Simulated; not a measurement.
Polarisabilities and homonuclear dispersion coefficients (atomic units). All-electron calculation, non-relativistic Kohn-Sham, LDA (Slater exchange, VWN5 correlation), spin-unpolarised, spherical densities, point nucleus. Program: a radial shooting solver on a logarithmic mesh with Libxc functionals. Response by self-consistent Sternheimer equations with the Hartree and adiabatic LDA kernel. "Uncoupled" leaves out the induced potential. Quadrupole and octupole values are given only where no p, d or f shell is open. The Sternheimer factor gamma scales a distant field gradient at the nucleus by 1 - gamma.

species	configuration	alpha1 (bohr^3)	alpha1, uncoupled	alpha2 (bohr^5)	alpha3 (bohr^7)	C6	C8	Sternheimer gamma	recommended alpha1
Zn	[Ar] 3d10 4s2	38.51	68.35	325.2	5076	278.6	13200	-9.89	38.67 +/- 0.3
Ga+	[Ar] 3d10 4s2	17.69	31.54	79.98	667.3	89.36	2405	-7.09	-
Ge2+	[Ar] 3d10 4s2	10.44	18.35	31.37	174.5	40.51	750.7	-5.95	-
As3+	[Ar] 3d10 4s2	6.934	11.99	15.28	62.48	21.71	302.7	-5.25	-
Se4+	[Ar] 3d10 4s2	4.937	8.415	8.463	26.89	12.88	142.3	-4.73	-
Br5+	[Ar] 3d10 4s2	3.685	6.201	5.102	13.07	8.181	74.15	-4.31	-
Kr6+	[Ar] 3d10 4s2	2.845	4.735	3.269	6.933	5.468	41.63	-3.96	-
Rb7+	[Ar] 3d10 4s2	2.255	3.717	2.194	3.927	3.799	24.75	-3.66	-
Sr8+	[Ar] 3d10 4s2	1.825	2.982	1.526	2.343	2.723	15.39	-3.40	-

Recommended values: Schwerdtfeger and Nagle, table of static dipole polarisabilities (2023 update), measured or computed.

Beside tabulated values, note that relativity, absent from the non-relativistic runs, is large for the heavy elements.

Cost: 9 timed runs behind this needed 0.29 to 2.9 s of wall time each (median 0.3 s), on one thread (processor not recorded).
